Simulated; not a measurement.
Results of a calculation; reference values are marked as such.
Species: Ts I. Configuration: [Rn] 5f14 6d10 7s1.5 7p5.5 (fractional occupations, a model configuration). Code: a radial shooting solver on a logarithmic mesh with Libxc functionals. Model: non-relativistic Kohn-Sham, LDA (Slater exchange, Perdew-Wang correlation), spin-polarised, spherical densities, point nucleus; open shells are filled with parallel spins first (spin-orbit coupling, left out, can overturn this in heavy ions); relativity is left out, which matters for an element this heavy.

Radial electron density D(r) = 4 pi r^2 rho(r):

```
   r/bohr * D(r) (the largest magnitude, 226, reaches the edge; | marks zero)
 0.002478 |           *
 0.003386 |                  *
 0.004662 |                         *
 0.006421 |                                *
 0.008842 |                                    *
  0.01208 |                                    *
  0.01664 |                                  *
  0.02291 |                                       *
  0.03155 |                                                  *
   0.0431 |                                                      *
  0.05936 |                                                 *
  0.08174 |                                                     *
   0.1126 |                                                      *
   0.1538 |                                          *
   0.2118 |                                             *
   0.2916 |                             *
   0.4016 |                   *
   0.5487 |                   *
   0.7556 |         *
    1.041 |     *
    1.433 |  *
    1.958 |*
    2.696 |*
    3.713 *
    5.113 *
    6.985 *
    9.619 *
```

D(r) has 5 maxima, at r = 0.00981, 0.0401, 0.0975, 0.210, 0.483 bohr, and minima at 0.0160, 0.0628, 0.161, 0.377 bohr, inside which lie 1.86, 11.33, 31.89, 61.95 electrons.

The run behind this took 0.26 s of wall time on one thread of Intel Xeon Platinum 8375C. The host was shared, so the time is rough.
